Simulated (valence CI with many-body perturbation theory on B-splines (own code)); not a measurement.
# Forbidden lines of Db90+

Computed by relativistic CI+MBPT: five valence electrons over a frozen Dirac-Fock core [Ne], a basis of 9 s, 9 p, 8 d, 6 f, 3 g, 1 h functions for each j, with the one-electron correlation potential Σ1 (screened to all orders), the two-electron term Σ2, the three-electron term Σ3, Breit, model QED; selected single and double excitations, second order for the rest (own B-spline code, finite nucleus).

No measured spectrum was set against this ion. As an estimate, large intervals hold to a few tenths of a per cent, small ones and those within an open d or f shell to about a per cent. Among the levels kept, up to 630 cm⁻¹ of a level comes from second order outside the variational space, and about a tenth of that is noise between levels of different J, which matters for small intervals.

Lines 1 to 22 of 22 in falling wavelength, among levels below 3341.8 eV, chosen from the decays that carry over 1 % of a level's rate. Wavelengths and rates use the calculated energies. Electric multipoles are in the length gauge, E1 and E2 with the static RPA response of the core. Weak lines are less certain than strong ones. Lines between different terms over intervals too small for the method are left out, as are lines whose strength nearly cancels.

Levels are named by their leading jj configuration (3d3/2^4 stands for four electrons in 3d with j = 3/2), which in mixed levels can hold well under half, so a name can repeat and another be missing. Letters in brackets count levels of one name in rising energy.

| λ vac (nm) | Upper | Lower | Type | A (s⁻¹) | Branch % |
| --- | --- | --- | --- | --- | --- |
| 3.043 | (3s^2 3p1/2 3p3/2 3d5/2) J=9/2 | (3s^2 3p1/2 3p3/2 3d3/2) J=7/2 | M1 | 3.78e+08 | 8.1 |
| 0.6123 | (3s^2 3p1/2 3p3/2 3d5/2) J=7/2 [a] | (3s^2 3p1/2^2 3d5/2) J=5/2 | M1 | 4.21e+10 | 85.4 |
| 0.6123 | (3s^2 3p1/2 3p3/2 3d5/2) J=7/2 [a] | (3s^2 3p1/2^2 3d5/2) J=5/2 | E2 | 5.59e+08 | 1.1 |
| 0.6070 | (3s^2 3p1/2 3p3/2 3d5/2) J=9/2 | (3s^2 3p1/2^2 3d5/2) J=5/2 | E2 | 4.28e+09 | 91.7 |
| 0.6059 | (3s^2 3p1/2 3p3/2 3d3/2) J=5/2 [a] | (3s^2 3p1/2^2 3d3/2) J=3/2 | M1 | 2.37e+10 | 33.4 |
| 0.6059 | (3s^2 3p1/2 3p3/2 3d3/2) J=5/2 [a] | (3s^2 3p1/2^2 3d3/2) J=3/2 | E2 | 2.07e+09 | 2.9 |
| 0.6058 | (3s^2 3p1/2 3p3/2 3d5/2) J=3/2 [a] | (3s^2 3p1/2^2 3d5/2) J=5/2 | M1 | 2.52e+10 | 1.5 |
| 0.6042 | (3s^2 3p1/2 3p3/2 3d5/2) J=5/2 [a] | (3s^2 3p1/2^2 3d5/2) J=5/2 | M1 | 2.70e+10 | 1.8 |
| 0.6037 | (3s^2 3p1/2 3p3/2^2) J=3/2 | (3s^2 3p1/2^2 3p3/2) J=3/2 | M1 | 7.20e+10 | 96.8 |
| 0.6037 | (3s^2 3p1/2 3p3/2^2) J=3/2 | (3s^2 3p1/2^2 3p3/2) J=3/2 | E2 | 2.30e+09 | 3.1 |
| 0.6030 | (3s^2 3p1/2 3p3/2 3d3/2) J=1/2 [b] | (3s^2 3p1/2^2 3d3/2) J=3/2 | M1 | 2.95e+10 | 1.0 |
| 0.6009 | (3s^2 3p1/2 3p3/2 3d3/2) J=7/2 | (3s^2 3p1/2^2 3d3/2) J=3/2 | E2 | 4.84e+09 | 41.8 |
| 0.5991 | (3s^2 3p1/2 3p3/2^2) J=5/2 | (3s^2 3p1/2^2 3p3/2) J=3/2 | M1 | 1.20e+10 | 24.6 |
| 0.5991 | (3s^2 3p1/2 3p3/2^2) J=5/2 | (3s^2 3p1/2^2 3p3/2) J=3/2 | E2 | 8.17e+09 | 16.7 |
| 0.5918 | (3s^2 3p1/2 3p3/2^2) J=1/2 | (3s^2 3p1/2^2 3p3/2) J=3/2 | M1 | 3.74e+10 | 80.8 |
| 0.5918 | (3s^2 3p1/2 3p3/2^2) J=1/2 | (3s^2 3p1/2^2 3p3/2) J=3/2 | E2 | 6.14e+09 | 13.3 |
| 0.4547 | (3s 3p1/2^2 3p3/2 3d3/2) J=5/2 [a] | (3s^2 3p1/2^2 3p3/2) J=3/2 | E2 | 8.66e+09 | 2.4 |
| 0.4528 | (3s 3p1/2^2 3d3/2^2) J=3/2 | (3s^2 3p1/2^2 3d3/2) J=3/2 | E2 | 7.58e+09 | 3.9 |
| 0.4518 | (3s 3p1/2^2 3p3/2 3d3/2) J=7/2 | (3s^2 3p1/2^2 3p3/2) J=3/2 | E2 | 1.40e+10 | 5.3 |
| 0.4501 | (3s 3p1/2^2 3d3/2^2) J=5/2 | (3s^2 3p1/2^2 3d3/2) J=3/2 | E2 | 2.88e+10 | 10.4 |
| 0.4444 | (3s 3p1/2^2 3d3/2^2) J=1/2 | (3s^2 3p1/2^2 3d3/2) J=3/2 | E2 | 2.14e+10 | 9.2 |
| 0.3862 | (3s 3p1/2^2 3p3/2 3d5/2) J=1/2 | (3s^2 3p1/2^2 3p3/2) J=3/2 | E2 | 4.77e+10 | 1.9 |

The calculation behind this needed 2.6 min (wall time) on one thread of Intel Xeon Platinum 8488C (Sapphire Rapids). The host was shared with other jobs.
